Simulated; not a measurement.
Species: Ru, net charge 0, quintet state.

Wanted: ionisation energy (to the quartet state of charge +1; each state is the SCF solution reached for its spin), in eV. Cores are frozen in MP2, double hybrids, RPA and coupled cluster. Open shells: UHF or UKS. Spin-orbit coupling is left out. The frozen core is the preceding noble-gas configuration, with the filled d and f shells of earlier blocks. Past Kr the def2 sets carry scalar-relativistic core potentials. Basis-set limits of correlation are two-point, X^-3; Hartree-Fock from the larger set.

CCSD(T)/CBS(def2-TZVPPD,def2-QZVPPD) gives 7.30 eV.

Problem. Another calculation gave 7.43 eV. Which level was it?
A) B3LYP/def2-TZVPD
B) CAM-B3LYP/def2-TZVPD
C) r2SCAN/def2-TZVPD
D) wB97X-V/def2-TZVPD

Solution. B, CAM-B3LYP/def2-TZVPD. The others give 7.03 (wB97X-V), 7.73 (r2SCAN), 7.62 (B3LYP) eV.
